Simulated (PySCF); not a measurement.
Isomers of C8H14N2.

All values: PBE0/pcSseg-1 (PySCF) at GFN2-xTB geometries, gas phase, one conformer each.

Task: Rank by dipole moment, highest first.
A. `[CH3:1][C:2]([CH3:3])([CH3:4])/[N:5]=[CH:6]/[C:7]#[C:8][CH2:9][NH2:10]` with C8–C9–N10–H 59° and -59°
B. `[CH2:1]=[CH:2]/[C:3]([CH3:4])=[N:5]\[N:6]=[C:7](/[CH3:8])[CH2:9][CH3:10]` with C1–C2–C3–C4 3°, C3–N5–N6–C7 101°, N6–C7–C9–C10 119°
C. `[CH3:1][c:2]1[cH:3][n:4][n:5]([CH2:6][CH:7]([CH3:8])[CH3:9])[cH:10]1` with N4–N5–C6–C7 94°, N5–C6–C7–C8 -67°
D. `[CH2:1]=[CH:2][N:3]([CH3:4])[N:5]=[C:6]1[CH2:7][CH2:8][CH2:9][CH2:10]1` with C1–C2–N3–C4 173°, C2–N3–N5–C6 175°, N5–C6–C7–C8 -167°, C6–C7–C8–C9 -33°, C7–C8–C9–C10 40°, C8–C9–C10–C6 -32°
E. `[CH2:1]=[CH:2]/[CH:3]=[N:4]/[N:5]([CH2:6][CH3:7])[CH:8]1[CH2:9][CH2:10]1` with C1–C2–C3–N4 180°, C3–N4–N5–C6 -175°, N4–N5–C6–C7 -81°, N4–N5–C8–C9 147°

Result: D (2.91 D), E (2.59 D), C (2.24 D), B (2.06 D), A (1.56 D).

Task: Rank by HOMO energy, highest first.
A. `[CH2:1]=[CH:2][N:3]([CH3:4])[N:5]=[C:6]1[CH2:7][CH2:8][CH2:9][CH2:10]1` with C1–C2–N3–C4 173°, C2–N3–N5–C6 175°, N5–C6–C7–C8 -167°, C6–C7–C8–C9 -33°, C7–C8–C9–C10 40°, C8–C9–C10–C6 -32°
B. `[CH2:1]=[CH:2]/[C:3]([CH3:4])=[N:5]\[N:6]=[CH:7]/[CH:8]([CH3:9])[CH3:10]` with C1–C2–C3–C4 2°, C3–N5–N6–C7 102°, N6–C7–C8–C9 124°
C. `[CH3:1][C:2]([CH3:3])([CH3:4])/[N:5]=[CH:6]/[C:7]#[C:8][CH2:9][NH2:10]` with C8–C9–N10–H 59° and -59°
D. `[CH2:1]=[CH:2][C:3]([CH:4]=[CH2:5])=[N:6][NH:7][CH2:8][CH2:9][CH3:10]` with C1–C2–C3–C4 6°, C2–C3–C4–C5 -127°, C3–N6–N7–C8 -166°, N6–N7–C8–C9 93°, N7–C8–C9–C10 -68°
E. `[CH3:1][CH2:2][CH2:3][CH2:4][n:5]1[n:6][cH:7][cH:8][c:9]1[CH3:10]` with C1–C2–C3–C4 -179°, C2–C3–C4–N5 66°, C3–C4–N5–N6 71°
F. `[CH2:1]=[N:2][C@@H:3]1[CH:4]=[CH:5][C@@H:6]([N:7]([CH3:8])[CH3:9])[CH2:10]1` with C1–N2–C3–C4 -114°, C5–C6–N7–C8 -82°, N2–C3–C4–C5 -124°, C4–C5–C6–N7 -114°, C5–C6–C10–C3 -12°, N2–C3–C10–C6 129°

Result: A (-5.29 eV), D (-5.64 eV), F (-5.99 eV), B (-6.29 eV), E (-6.69 eV), C (-7.08 eV).

Task: Rank by the lowest Hirshfeld charge on any atom, lowest value first.
A. `[CH3:1][CH2:2][CH2:3][CH2:4][n:5]1[n:6][cH:7][cH:8][c:9]1[CH3:10]` with C1–C2–C3–C4 -179°, C2–C3–C4–N5 66°, C3–C4–N5–N6 71°
B. `[CH2:1]=[CH:2]/[C:3]([CH3:4])=[N:5]\[N:6]=[CH:7]/[CH:8]([CH3:9])[CH3:10]` with C1–C2–C3–C4 2°, C3–N5–N6–C7 102°, N6–C7–C8–C9 124°
C. `[CH:1]1=[N:2][N:3]([CH:4]2[CH2:5][CH2:6][CH2:7][CH2:8]2)[CH2:9][CH2:10]1` with N2–N3–C4–C5 -56°, C1–N2–N3–C4 -153°, N3–C4–C5–C6 131°, C4–C5–C6–C7 -32°, C5–C6–C7–C8 43°
D. `[CH3:1][CH2:2][C@@H:3]([CH3:4])[n:5]1[cH:6][cH:7][c:8]([CH3:9])[n:10]1` with C1–C2–C3–C4 175°, C2–C3–N5–C6 121°
E. `[CH2:1]=[CH:2][N:3]([CH3:4])[N:5]=[C:6]1[CH2:7][CH2:8][CH2:9][CH2:10]1` with C1–C2–N3–C4 173°, C2–N3–N5–C6 175°, N5–C6–C7–C8 -167°, C6–C7–C8–C9 -33°, C7–C8–C9–C10 40°, C8–C9–C10–C6 -32°
F. `[CH3:1][C:2]([CH3:3])([CH3:4])/[N:5]=[CH:6]/[C:7]#[C:8][CH2:9][NH2:10]` with C8–C9–N10–H 59° and -59°

Result: F (-0.235 e), E (-0.165 e), A (-0.153 e), D (-0.137 e), B (-0.124 e), C (-0.093 e).

All values together:

```json
{"SMILES": "C1=NN(C2CCCC2)CC1", "μ (D)": "1.99", "HOMO (eV)": "-5.56", "LUMO (eV)": "0.50", "lowest IAO charge (e)": "-0.302 (C)", "highest IAO charge (e)": "+0.157 (H)", "lowest Hirshfeld charge (e)": "-0.093 (N)", "highest Hirshfeld charge (e)": "+0.051 (H)"}
{"SMILES": "C=C/C(C)=N\\N=C(/C)CC", "μ (D)": "2.06", "HOMO (eV)": "-6.29", "LUMO (eV)": "-1.06", "lowest IAO charge (e)": "-0.460 (C)", "highest IAO charge (e)": "+0.165 (H)", "lowest Hirshfeld charge (e)": "-0.124 (C)", "highest Hirshfeld charge (e)": "+0.079 (C)"}
{"SMILES": "CC[C@@H](C)n1ccc(C)n1", "μ (D)": "1.68", "HOMO (eV)": "-6.74", "LUMO (eV)": "0.69", "lowest IAO charge (e)": "-0.432 (C)", "highest IAO charge (e)": "+0.161 (H)", "lowest Hirshfeld charge (e)": "-0.137 (N)", "highest Hirshfeld charge (e)": "+0.059 (H)"}
{"SMILES": "C=C/C(C)=N\\N=C/C(C)C", "μ (D)": "2.04", "HOMO (eV)": "-6.29", "LUMO (eV)": "-1.10", "lowest IAO charge (e)": "-0.434 (C)", "highest IAO charge (e)": "+0.165 (H)", "lowest Hirshfeld charge (e)": "-0.124 (C)", "highest Hirshfeld charge (e)": "+0.060 (C)"}
{"SMILES": "C=N[C@@H]1C=C[C@@H](N(C)C)C1", "μ (D)": "1.43", "HOMO (eV)": "-5.99", "LUMO (eV)": "-0.33", "lowest IAO charge (e)": "-0.304 (C)", "highest IAO charge (e)": "+0.157 (H)", "lowest Hirshfeld charge (e)": "-0.135 (N)", "highest Hirshfeld charge (e)": "+0.051 (H)"}
{"SMILES": "Cc1cnn(CC(C)C)c1", "μ (D)": "2.24", "HOMO (eV)": "-6.64", "LUMO (eV)": "0.63", "lowest IAO charge (e)": "-0.426 (C)", "highest IAO charge (e)": "+0.160 (H)", "lowest Hirshfeld charge (e)": "-0.140 (N)", "highest Hirshfeld charge (e)": "+0.058 (H)"}
{"SMILES": "CCCCn1nccc1C", "μ (D)": "2.65", "HOMO (eV)": "-6.69", "LUMO (eV)": "0.65", "lowest IAO charge (e)": "-0.433 (C)", "highest IAO charge (e)": "+0.163 (H)", "lowest Hirshfeld charge (e)": "-0.153 (N)", "highest Hirshfeld charge (e)": "+0.056 (H)"}
{"SMILES": "Cc1ccn(CC(C)C)n1", "μ (D)": "1.92", "HOMO (eV)": "-6.72", "LUMO (eV)": "0.66", "lowest IAO charge (e)": "-0.434 (C)", "highest IAO charge (e)": "+0.161 (H)", "lowest Hirshfeld charge (e)": "-0.142 (N)", "highest Hirshfeld charge (e)": "+0.059 (H)"}
{"SMILES": "C=C/C=N/N(CC)C1CC1", "μ (D)": "2.59", "HOMO (eV)": "-5.54", "LUMO (eV)": "-0.40", "lowest IAO charge (e)": "-0.425 (C)", "highest IAO charge (e)": "+0.160 (H)", "lowest Hirshfeld charge (e)": "-0.126 (C)", "highest Hirshfeld charge (e)": "+0.053 (H)"}
{"SMILES": "C=CN(C)N=C1CCCC1", "μ (D)": "2.91", "HOMO (eV)": "-5.29", "LUMO (eV)": "0.05", "lowest IAO charge (e)": "-0.403 (C)", "highest IAO charge (e)": "+0.162 (H)", "lowest Hirshfeld charge (e)": "-0.165 (C)", "highest Hirshfeld charge (e)": "+0.058 (C)"}
{"SMILES": "C=CC(C=C)=NNCCC", "μ (D)": "2.37", "HOMO (eV)": "-5.64", "LUMO (eV)": "-0.84", "lowest IAO charge (e)": "-0.420 (C)", "highest IAO charge (e)": "+0.238 (H)", "lowest Hirshfeld charge (e)": "-0.123 (C)", "highest Hirshfeld charge (e)": "+0.106 (H)"}
{"SMILES": "CC(C)(C)/N=C/C#CCN", "μ (D)": "1.56", "HOMO (eV)": "-7.08", "LUMO (eV)": "-1.08", "lowest IAO charge (e)": "-0.562 (N)", "highest IAO charge (e)": "+0.250 (H)", "lowest Hirshfeld charge (e)": "-0.235 (N)", "highest Hirshfeld charge (e)": "+0.113 (H)"}
```

Conformers: `[CH:1]1=[N:2][N:3]([CH:4]2[CH2:5][CH2:6][CH2:7][CH2:8]2)[CH2:9][CH2:10]1` with N2–N3–C4–C5 -56°, C1–N2–N3–C4 -153°, N3–C4–C5–C6 131°, C4–C5–C6–C7 -32°, C5–C6–C7–C8 43°; `[CH2:1]=[CH:2]/[C:3]([CH3:4])=[N:5]\[N:6]=[C:7](/[CH3:8])[CH2:9][CH3:10]` with C1–C2–C3–C4 3°, C3–N5–N6–C7 101°, N6–C7–C9–C10 119°; `[CH3:1][CH2:2][C@@H:3]([CH3:4])[n:5]1[cH:6][cH:7][c:8]([CH3:9])[n:10]1` with C1–C2–C3–C4 175°, C2–C3–N5–C6 121°; `[CH2:1]=[CH:2]/[C:3]([CH3:4])=[N:5]\[N:6]=[CH:7]/[CH:8]([CH3:9])[CH3:10]` with C1–C2–C3–C4 2°, C3–N5–N6–C7 102°, N6–C7–C8–C9 124°; `[CH2:1]=[N:2][C@@H:3]1[CH:4]=[CH:5][C@@H:6]([N:7]([CH3:8])[CH3:9])[CH2:10]1` with C1–N2–C3–C4 -114°, C5–C6–N7–C8 -82°, N2–C3–C4–C5 -124°, C4–C5–C6–N7 -114°, C5–C6–C10–C3 -12°, N2–C3–C10–C6 129°; `[CH3:1][c:2]1[cH:3][n:4][n:5]([CH2:6][CH:7]([CH3:8])[CH3:9])[cH:10]1` with N4–N5–C6–C7 94°, N5–C6–C7–C8 -67°; `[CH3:1][CH2:2][CH2:3][CH2:4][n:5]1[n:6][cH:7][cH:8][c:9]1[CH3:10]` with C1–C2–C3–C4 -179°, C2–C3–C4–N5 66°, C3–C4–N5–N6 71°; `[CH3:1][c:2]1[cH:3][cH:4][n:5]([CH2:6][CH:7]([CH3:8])[CH3:9])[n:10]1` with C4–N5–C6–C7 -83°, N5–C6–C7–C8 169°; `[CH2:1]=[CH:2]/[CH:3]=[N:4]/[N:5]([CH2:6][CH3:7])[CH:8]1[CH2:9][CH2:10]1` with C1–C2–C3–N4 180°, C3–N4–N5–C6 -175°, N4–N5–C6–C7 -81°, N4–N5–C8–C9 147°; `[CH2:1]=[CH:2][N:3]([CH3:4])[N:5]=[C:6]1[CH2:7][CH2:8][CH2:9][CH2:10]1` with C1–C2–N3–C4 173°, C2–N3–N5–C6 175°, N5–C6–C7–C8 -167°, C6–C7–C8–C9 -33°, C7–C8–C9–C10 40°, C8–C9–C10–C6 -32°; `[CH2:1]=[CH:2][C:3]([CH:4]=[CH2:5])=[N:6][NH:7][CH2:8][CH2:9][CH3:10]` with C1–C2–C3–C4 6°, C2–C3–C4–C5 -127°, C3–N6–N7–C8 -166°, N6–N7–C8–C9 93°, N7–C8–C9–C10 -68°; `[CH3:1][C:2]([CH3:3])([CH3:4])/[N:5]=[CH:6]/[C:7]#[C:8][CH2:9][NH2:10]` with C8–C9–N10–H 59° and -59°.

Cost: 12 timed runs behind this (PBE0/pcSseg-1 NMR shielding; inputs of 24 atoms) took 27 s to 2.6 min of wall time each (median 53 s), on one thread of various AMD EPYC, Arm Neoverse and Intel Xeon processors (where recorded). Some hosts were shared with other jobs.
